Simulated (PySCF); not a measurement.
A GIAO shielding run with PySCF 2.14 (density fitting, non-relativistic, gas phase) on `COC(=O)c1ccco1`, C₆H₆O₃:

```
$ OMP_NUM_THREADS=2 python probes_run.py task.json out

{"job": {"kind": "nmr", "xc": "PBE0", "basis": "pcSseg-2"}, "charge": 0, "multiplicity": 1}
C      2.989027    -0.119680    -0.401003
O      1.594761     0.086405    -0.598577
C      0.825235    -0.248510     0.440181
O      1.241024    -0.692740     1.480468
C     -0.593435    -0.019293     0.182652
C     -1.668712    -0.243883     0.986466
C     -2.807870     0.157473     0.243756
C     -2.334925     0.594009    -0.953047
O     -0.997295     0.493118    -1.006051
H      3.194477    -1.166190    -0.172393
H      3.355337     0.497476     0.420646
H      3.465249     0.168322    -1.335177
H     -1.626785    -0.648024     1.984653
H     -3.840067     0.127426     0.552691
H     -2.814082     0.990756    -1.833103
```

Hardware: 2 threads of an Intel Xeon, shared host. The job also computes population analyses, field gradients, ring-centre shieldings.

Question: How large is the calculation?

Answer: 66 electrons, 408 basis functions and 1077 auxiliary functions.

Question: How long does it take, and how much memory does it need?

Answer: 3.8 min of wall time, with 15 SCF cycles and 5 response iterations; peak memory 2.6 GiB. Times on a shared host scatter by some tens of per cent.

Question: And these other runs on the same molecule and hardware: GIAO shielding at B97-2/pcSseg-2; GIAO shielding at KT3/pcSseg-2; GIAO shielding at wB97X-D/pcSseg-2?

Answer: B97-2/pcSseg-2: 408 functions, 2.5 min; KT3/pcSseg-2: 408 functions, 3.9 min; wB97X-D/pcSseg-2: 408 functions, 3.5 min.
